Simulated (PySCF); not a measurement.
F3Se, charge +1, singlet, geometry from GFN2-xTB; M062X/6-31G, TDA (PySCF).

Starting point, a job that works:

Input for PySCF:
```python
from pyscf import gto, scf, dft, tdscf

mol = gto.M(
    atom='''
Se   -0.06079399    0.14084115    0.35902332
F    -1.12286655   -0.91714475   -0.36499178
F     0.05990132    1.13598294   -0.97013266
F     1.29263142   -0.75090476   -0.02118588
''',
    basis='6-31g',
    charge=1,
    verbose=3,
)

mf = dft.RKS(mol)
mf.xc = 'm062x'
mf.kernel()
td = mf.TDA()
td.nstates = 5
td.kernel()
td.analyze()
```

It converges to -2700.07807 Eh.

Edit:
```diff
 mf.kernel()
-td = mf.TDA()
+td = mf.TDDFT_TDA()
 td.nstates = 5
```

Question: What happens when this is run?

Answer: The class name is misspelt. The run stops with an error: `AttributeError: 'RKS' object has no attribute 'TDDFT_TDA'`.

Edit:
```diff
 ''',
-    basis='6-31g',
+    basis='sto-3g',
     charge=1,
```

Question: What happens when this is run?

Answer: A minimal basis was used for excited states. The run ends without an error and gives excitation energies of 6.91, 6.91, 7.15, 7.29, 7.30 eV, where the correct input gives 7.89, 7.89, 8.26, 8.26, 8.33 eV.

Edit:
```diff
 td = mf.TDA()
-td.nstates = 5
+td.nstate = 5
 td.kernel()
```

Question: Predict the outcome of the edited job.

Answer: td.nstate is no attribute, so the default of three states ran. The run ends without an error and gives excitation energies of 7.89, 7.89, 8.26 eV, where the correct input gives 7.89, 7.89, 8.26, 8.26, 8.33 eV.
